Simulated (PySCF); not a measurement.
SMILES CC[Te]CC (GFN2-xTB optimised geometry):

```
15

Te    -0.826    -1.360     0.000
C      1.352    -1.360     0.000
C      1.954    -0.876    -1.302
H      1.652    -2.384     0.203
H      1.682    -0.739     0.829
H      1.655     0.149    -1.510
H      1.637    -1.504    -2.132
H      3.042    -0.906    -1.247
C     -0.948     0.817     0.000
C     -2.358     1.296     0.271
H     -0.607     1.182    -0.966
H     -0.266     1.182     0.765
H     -2.706     0.944     1.240
H     -3.042     0.929    -0.490
H     -2.394     2.384     0.267
```

Calculation: PBE0/def2-TZVP, def2 effective core potentials past Kr (PySCF).

Problem. What are the frontier orbital energies and the dipole moment?

Solution. HOMO-2 -8.38 eV, HOMO-1 -7.87 eV, HOMO -5.64 eV, LUMO -0.51 eV, LUMO+1 0.63 eV; dipole moment 1.51 D.

On the same geometry PBE/def2-TZVP, def2 effective core potentials past Kr run with PySCF gives HOMO-2 -7.23 eV, HOMO-1 -6.80 eV, HOMO -4.61 eV, LUMO -1.33 eV, LUMO+1 -0.26 eV; dipole moment 1.46 D.
